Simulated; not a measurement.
Reactions of Ge2H6Se, SMILES `[GeH3][Se][GeH3]`.

Computed with an electronic-structure code on PBE0-D4/def2-TZVP structures; ΔE is electronic, products minus reactants. CCSD(T)/CBS adds triple-zeta CCSD(T) − MP2 to the extrapolated MP2 energy (def2 sets, frozen cores). This one scheme is used for every species. Functionals use def2-TZVPP. Elements past krypton have def2 core potentials. For Ge, In, Se outer-core shells are correlated without core-valence functions, which leaves a few kJ/mol of doubt a bond. Scalar relativity is left out up to krypton. Each species was taken in one conformer, which may not be the lowest.

```tsv
reaction	ωB97M-V (kcal/mol)	CCSD(T)/CBS(def2) (kcal/mol)
`[GeH3][Se][GeH3]` + `CC=N` → `C[C](=N)[GeH3]` + `[GeH3][SeH]`	19.3	19.2
`[GeH3][Se][GeH3]` + ethylene → `C=C[Se][GeH3]` + GeH₄	23.8	24.1
`[GeH3][Se][GeH3]` + `C=O` → `O=C[Se][GeH3]` + GeH₄	11.7	12.5
`[GeH3][Se][GeH3]` + H₂ → `[GeH3][SeH]` + GeH₄	9.3	10.6
`[GeH3][Se][GeH3]` → `[GeH3][SeH]` + `[GeH2]`	53.0	55.8
`[GeH3][Se][GeH3]` + `OC(O)O` → `OC(O)[O][GeH3]` + `[GeH3][SeH]`	8.1	9.0
`[GeH3][Se][GeH3]` + dimethylamine → `CN[CH2][GeH3]` + `[GeH3][SeH]`	19.8	19.9
`[GeH3][Se][GeH3]` + `C[NH][InH2]` → `C[N]([GeH3])[InH2]` + `[GeH3][SeH]`	13.3	12.0
`[GeH3][Se][GeH3]` + `OC(O)F` → `OC(F)[O][GeH3]` + `[GeH3][SeH]`	6.4	7.5
`[GeH3][Se][GeH3]` + SiH₄ → `[SiH3][Se][GeH3]` + GeH₄	-0.9	-0.9
```

Largest T1 diagnostic: 0.016, for `C[NH][InH2]`.

Wall-clock times of runs on species here: PBE0-D4/def2-TZVP vibrational analysis (16 runs), 0.15 s to 3.2 min each. They ran on 2 to 4 threads of various AMD EPYC, Arm Neoverse and Intel Xeon processors (where recorded), plus one NVIDIA H100 GPU for one of the runs. Some shared hosts and GPUs; development build.
